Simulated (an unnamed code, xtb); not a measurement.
One start relaxed at several levels (xtb for GFN2-xTB, else the unnamed code in def2-TZVP with def2 ECPs; the unnamed code runs restricted): [WF4(OH)]+ (intended: SMILES [OH][W+]([F])([F])([F])[F]), every atom displaced at random, sigma 0.20 A.

```xyz
7

W      0.3050    -0.0155     0.4457
F      0.8672     0.6389    -1.7629
F      0.5417     0.9937     1.6639
F     -0.4138    -1.9505    -0.1090
F      2.0422    -1.3205     0.0322
O     -1.1125     0.4977    -0.3261
H     -2.2296     1.1561     0.0561
```
Charge +1, spin multiplicity 1.

Bonds are judged by distance (1.2 times the sum of covalent radii, 1.32 for bridging hydrogen, 1.5 where pieces are held stiffly; atoms across a flat four-ring of two O, N, S or halogen bridges, and doubly bridged s-block atoms, are not joined).

```json
[
 {"level": "GFN2-xTB", "first stationary point": "minimum", "lowering from it (kcal/mol)": "0.0", "final structure": "same bonds", "point group": "C3v", "F–W bonds (Å)": "1.793 to 1.815", "O–W bonds (Å)": "1.788", "O–H bonds (Å)": "0.976", "lowest mode (cm⁻¹)": "83", "rough cost (core-s, shared machine)": "-"},
 {"level": "PBE", "first stationary point": "minimum", "lowering from it (kcal/mol)": "0.0", "final structure": "same bonds", "point group": "C3v", "F–W bonds (Å)": "1.812 to 1.836", "O–W bonds (Å)": "1.817", "O–H bonds (Å)": "0.979", "lowest mode (cm⁻¹)": "109", "rough cost (core-s, shared machine)": "200"},
 {"level": "PBE0", "first stationary point": "minimum", "lowering from it (kcal/mol)": "0.0", "final structure": "same bonds", "point group": "C3v", "F–W bonds (Å)": "…", "O–W bonds (Å)": "…", "O–H bonds (Å)": "…", "lowest mode (cm⁻¹)": "…", "rough cost (core-s, shared machine)": "400"}
]
```

Estimate the withheld PBE0 entries.


- PBE0, F–W bonds (Å): 1.790 to 1.814
- PBE0, O–W bonds (Å): 1.793
- PBE0, O–H bonds (Å): 0.969
- PBE0, lowest mode (cm⁻¹): 113

Spin–orbit coupling is left out, which matters for heavy atoms.
